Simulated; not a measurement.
AlH6N (SMILES N.[AlH3]) moved off its minimum; all values from the program, cores frozen in correlated methods.
(charge 0, multiplicity 1)
```xyz
8

Al    -0.6908    -0.1100     0.5009
H      0.0793    -0.8224     1.6778
H     -1.0662     1.4391     0.6573
H     -1.5310    -1.0110    -0.5346
N      1.0212     0.1458    -0.8258
H      0.7187     0.5807    -1.6050
H      1.3355    -0.7972    -0.9996
H      1.7028     0.7364    -0.2736
```

Question: Give the forces (eV/Å), the total energy and the dipole at CCSD(T)/cc-pV(T+d)Z.

Answer: 
```json
[
 {"atom": "Al1", "Fx": "0.364", "Fy": "0.198", "Fz": "-0.796"},
 {"atom": "H2", "Fx": "0.045", "Fy": "-0.129", "Fz": "0.238"},
 {"atom": "H3", "Fx": "-0.066", "Fy": "-0.082", "Fz": "0.052"},
 {"atom": "H4", "Fx": "-0.042", "Fy": "0.061", "Fz": "0.188"},
 {"atom": "N5", "Fx": "1.077", "Fy": "-0.773", "Fz": "4.952"},
 {"atom": "H6", "Fx": "-0.927", "Fy": "1.763", "Fz": "-3.267"},
 {"atom": "H7", "Fx": "0.428", "Fy": "0.159", "Fz": "-0.117"},
 {"atom": "H8", "Fx": "-0.881", "Fy": "-1.196", "Fz": "-1.250"}
]
```
Energy -300.2771 hartree, dipole 4.58 D.
